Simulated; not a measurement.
Species: Ta III. Configuration: [Kr] 4d10 4f14 5s2 5p5.5 5d3 5f0.5 (fractional occupations, a model configuration).

All-electron calculation, Dirac Kohn-Sham, RPBE, spin-unpolarised, spherical densities, finite nucleus; open shells fill j = l - 1/2 first; Fermi nuclear charge, rms radius 5.3507 fm. Program: a radial shooting solver on a logarithmic mesh with Libxc functionals.

Energy parts (Ry):
part                       energy
total                 -31244.7392
kinetic                35059.9815
electron-nucleus      -77810.7204
Hartree                12140.4342
exchange-correlation    -634.4345

Orbitals (lengths in bohr, moments of r in powers of bohr; r(90%) holds 90 % of the orbital's charge):
orbital  occ.  eigenvalue (Ry)       <r^4>  r(90%)   <1/r>
1s1/2       2        -4944.780   6.209e-07  0.0340   85.40
2s1/2       2        -850.2798  0.00009340   0.122   20.74
2p1/2       2        -812.7640  0.00005640   0.108   20.71
2p3/2       4        -719.4162  0.00008124   0.118   17.50
3s1/2       2        -195.9193    0.003464   0.300   7.613
3p1/2       2        -179.2223    0.003065   0.292   7.528
3p3/2       4        -159.1250    0.004017   0.312   6.699
3d3/2       4        -130.9076    0.002742   0.285   6.591
3d5/2       6        -126.5299    0.002978   0.291   6.394
4s1/2       2        -41.12806     0.08221   0.659   3.194
4p1/2       2        -34.23929     0.09032   0.676   3.084
4p3/2       4        -29.61476      0.1186   0.724   2.795
4d3/2       4        -18.28962      0.1553   0.775   2.578
4d5/2       6        -17.43987      0.1694   0.792   2.509
4f5/2       6         -3.36949      0.6293    1.06   2.022
4f7/2       8         -3.22347      0.6813    1.08   1.991
5s1/2       2         -6.80924       2.704    1.58   1.225
5p1/2       2         -4.80533       4.224    1.77   1.096
5p3/2     3.5         -4.15221       5.829    1.92  0.9971
5d3/2       3         -1.60615       29.35    2.88  0.6909
5d5/2       0         -1.54897       32.82    2.96  0.6703
5f5/2     0.5         -0.41142        2637    8.98  0.1941
5f7/2       0         -0.41103        2653    8.99  0.1937
6s1/2       0         -1.49643       116.5    4.06  0.4524
6p1/2       0         -1.09341       240.7    4.88  0.3761
6p3/2       0         -1.01573       311.6    5.20  0.3500

The highest occupied level is 5f5/2 at -5.598 eV. The configuration is held as typed, so some empty levels lie below it. The electron density at the nucleus is 1.313e+06 e/bohr^3. Summed over all electrons, <r^2> = 59.12 bohr^2, which gives a Langevin (diamagnetic) susceptibility term of -46.8 x 10^-6 cm^3/mol.

Cost: the run behind this took 0.21 s of wall time on one thread (processor not recorded).
